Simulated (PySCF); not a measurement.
Method: B3LYP-D3(BJ)/def2-TZVP (PySCF 2.14.0). Gas-phase values, no solvent. B3LYP has the VWN-RPA correlation part, as in Gaussian. 

Reference species (SMILES): `C=C=C=CC` (neutral, multiplicity 1).

```yaml
HOMO–LUMO gap: 4.98 eV
LUMO: -1.52 eV
```

Changed species: `CC=C1C=C1`.

What does the change do to the HOMO–LUMO gap and LUMO?

the HOMO–LUMO gap falls by 0.24 eV, to 4.74 eV; the LUMO rises by 0.80 eV, to -0.72 eV.
